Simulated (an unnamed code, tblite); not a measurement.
Removing and adding an electron: trans-PtMe(PMe3)2Cl (C7H21ClP2Pt). The state is a singlet with charge 0. Geometry: PBE0-D4/def2-SVP. The unnamed code, gas phase; energy differences of separate SCF runs; the oxidised species was run as a doublet alone; the reduced species was run as a doublet alone.

```
atom   x (Å)   y (Å)   z (Å)
 Pt1   0.016  -0.011  -0.017
  C2   0.902   0.219  -1.853
  H3   2.002   0.204  -1.823
  H4   0.603   1.183  -2.304
  H5   0.590  -0.581  -2.548
  P6  -2.095  -0.074  -0.929
  C7  -2.304   0.038  -2.741
  C8  -2.989  -1.595  -0.471
  C9  -3.143   1.265  -0.272
 H10  -3.371   0.024  -3.012
 H11  -1.795  -0.808  -3.224
 H12  -1.846   0.968  -3.109
 H13  -2.484  -2.464  -0.917
 H14  -2.931  -1.680   0.625
 H15  -4.038  -1.563  -0.803
 H16  -3.086   1.203   0.825
 H17  -2.738   2.236  -0.591
 H18  -4.186   1.167  -0.612
Cl19  -1.096  -0.266   2.159
 P20   1.981   0.033   1.180
 C21   2.187  -1.473   2.188
 C22   3.586   0.213   0.324
 C23   1.984   1.383   2.407
 H24   3.060  -1.397   2.855
 H25   2.301  -2.343   1.525
 H26   1.263  -1.594   2.772
 H27   3.729  -0.623  -0.375
 H28   3.596   1.150  -0.251
 H29   4.413   0.224   1.051
 H30   1.969   2.350   1.885
 H31   1.056   1.284   2.990
 H32   2.864   1.329   3.066
```

In the def2 sets Pt takes a core potential; there is no spin–orbit coupling. The xTB rows come from tblite. HOMO above LUMO, or a gap near zero within one spin, warns that the state may not be the lowest or that an electron is smeared out.

```tsv
level	−HOMO (eV)	vertical IE (eV)	−LUMO (eV)	vertical EA (eV)	HOMO–LUMO gap (eV)	IE − EA (eV)	remarks
GFN1-xTB	11.03	13.34	6.55	4.29	4.48	9.05	–
GFN2-xTB	8.91	11.46	5.34	3.05	3.56	8.41	–
PBE-D4/def2-SVP	4.48	7.31	0.40	-1.40	4.08	8.71	HOMO above zero (-1 doublet), gap within one spin near zero (+1 doublet)
PBE0-D4/def2-SVP	5.89	7.59	-0.31	-1.50	6.20	9.09	HOMO above zero (-1 doublet)
```

   A HOMO above zero means that the electron is unbound at that level or that self-interaction error raises the level; the energy of removing that electron tells which. Raw xTB energy differences between charge states are shifted by several eV; the methods need an empirical correction for them. Sets without diffuse functions give affinities that are too small. A negative affinity means that the extra electron isn't bound; its size then hangs on the basis.

Wall-clock times with 32 atoms in the input: PBE-D4/def2-SVP single point in the unnamed code (3 runs), 4.3 to 27 s each on 6 threads; PBE0-D4/def2-SVP single point in the unnamed code (3 runs), 8.5 to 42 s each on 6 threads. They ran on Intel Xeon at 2.7 GHz. The times give a sense of scale, and aren't a controlled comparison. The hosts were shared, so the times are rough. The unnamed code was a development build.
